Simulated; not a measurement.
Two isomers of C2H4FNOSi: A = `OC(F)=C=N[SiH3]`, B = `N#COC(F)[SiH3]`.

Gas-phase electronic energies from the program, PBE0-D4/def2-TZVP geometries. CCSD(T)/CBS adds triple-zeta CCSD(T) − MP2 to the extrapolated MP2 energy (def2 sets, frozen cores). DFT in def2-TZVPP. B3LYP here is the variant with VWN-RPA as its local correlation; programs differ in this. Each species was taken in one conformer, which may not be the lowest.

A:

```xyz
10

O    -0.734    1.914   -1.718
C    -0.069    1.694   -0.570
F     0.860    2.616   -0.254
C    -0.204    0.616    0.166
N    -0.386   -0.353    0.876
Si    0.351   -1.943    0.772
H    -1.410    2.589   -1.580
H     1.320   -2.048   -0.351
H    -0.758   -2.908    0.592
H     1.030   -2.177    2.067
```

B:

```xyz
10

N     3.054    0.903    1.297
C     2.160    0.342    0.831
O     1.190   -0.308    0.284
C    -0.097    0.320    0.349
F    -0.579    0.174    1.618
Si   -1.239   -0.560   -0.917
H     0.035    1.392    0.170
H    -1.266   -2.002   -0.583
H    -2.578    0.058   -0.780
H    -0.680   -0.321   -2.269
```

Question: Which isomer does CCSD(T)/CBS put lower? Give the gap. (An estimate is asked.)

Answer: The calculation gave: B, by 6.3 kJ/mol.

Question: Give E(B) − E(A) in kJ/mol with B2PLYP, HF/def2-TZVPP, B3LYP-D4, MP2/def2-TZVPP, PBE-D4, ωB97M-V, PBE0-D4. (An estimate is asked.)

Answer: Computed: B2PLYP -2.6, HF/def2-TZVPP -19.4, B3LYP-D4 9.2, MP2/def2-TZVPP -14.9, PBE-D4 16.1, ωB97M-V -0.9, PBE0-D4 11.3. The order is the other way round with B3LYP-D4, PBE-D4, PBE0-D4.

Largest T1 diagnostic: 0.014.

In def2-TZVPP, CCSD(T) changes the Hartree–Fock value by +7.2 kJ/mol (the triples alone add +1.7 kJ/mol) and MP2 changes it by +4.5 kJ/mol. From PBE to PBE0 (25 % exact exchange), in def2-TZVPP and without D4, E(B) − E(A) moves by −4.9 kJ/mol.

Wall-clock times of runs on species here (10 atoms): PBE-D4/def2-TZVPP single point (2 runs), 2 to 2.7 s each; PBE0-D4/def2-TZVPP single point (2 runs), 2.4 to 3.4 s each; B3LYP-D4/def2-TZVPP single point (2 runs), 3.7 to 6 s each; wB97M-V/def2-TZVPP single point (2 runs), 10 to 13 s each; PBE0-D4/def2-TZVP relaxation (2 runs), 33 to 35 s each; CCSD(T)/def2-TZVPP single point (2 runs), 3 to 4 min each. They ran on 4 threads of Arm Neoverse V1 or Arm Neoverse V2. The hosts were shared, so the times are rough. The program was a development build.
